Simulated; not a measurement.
## One elementary step

Start structure (CH8Cl2OSi2, singlet), relaxed at PBE0-D4/def2-TZVP:

```xyz
14
angstrom
Si -0.1965 -0.0792 -1.1096
Si 0.8029 -1.6490 0.3173
Cl 0.1937 -0.6410 -3.0588
Cl -2.2622 -0.1822 -0.8909
C 0.3290 1.6836 -0.9024
H -0.7415 0.0314 2.8052
O -0.8180 0.4580 1.9485
H 1.5558 -2.6392 -0.4996
H 1.7557 -0.9727 1.2356
H -0.2294 -2.3734 1.1024
H 1.4025 1.7720 -1.0867
H -0.2009 2.3221 -1.6123
H 0.1150 2.0101 0.1168
H -1.7060 0.2595 1.6345
```

The step: CH₆Cl₂Si₂ ([CH3][Si]([SiH3])([Cl])[Cl]) + H₂O → CH₄Cl₂OSi ([CH3][Si]([OH])([Cl])[Cl]) + SiH₄; bonds formed: Si1–O7, Si2–H6; bonds broken: Si1–Si2, H6–O7. Basis: def2-TZVPP and def2-QZVPP; cores frozen in the correlated methods. Extrapolation: Hartree–Fock as exp(−7.88 √X), correlation as X^−2.97. Energies below are by CCSD(T) at an estimated basis limit (MP2 extrapolated from triple and quadruple zeta, plus CCSD(T) − MP2 in triple zeta).

(1) What are the electronic barrier and the energy of the step, from the start structure to the end structure? (Judge from chemistry; the value comes from the calculation.)

T1 diagnostic: at most 0.012.

## Answers

(1) Computed: Barrier 45.01 kcal/mol; step energy -24.15 kcal/mol (downhill); reverse barrier, their difference, 69.16 kcal/mol. Barrier and step energy count from the start structure, the reverse barrier from the end structure.

The saddle point: One imaginary mode of 714i cm⁻¹.
| pair | start (Å) | saddle (Å) | end (Å) |
| --- | --- | --- | --- |
| Si1–O7 | 3.17 | 1.80 | 1.63 |
| Si2–H6 | 3.38 | 2.05 | 1.48 |
| Si1–Si2 | 2.35 | 2.80 | 4.40 |
| H6–O7 | 0.96 | 1.08 | 3.17 |

Zero-point energy (harmonic, PBE0-D4): ZPE is 56.26 kcal/mol at the start and 53.82 kcal/mol at the saddle, so the barrier goes from 45.01 to 42.58 kcal/mol.

Labels in which every atom is bracketed show which atoms are joined, not bond orders.

For scale, one of the runs: CCSD(T)/def2-TZVPP, 342 basis functions, launched by `dft run in.yaml --threads 4 --pin off --events-out ev --progress --plain --max-ram 66560MiB --backend cuda --devices 0, --max-vram 37GiB`. The run took 15 s on 4 CPU threads of an AMD EPYC 7R13 and a share of one NVIDIA H100 (shared host), with 0.86 GiB of host memory at its peak.
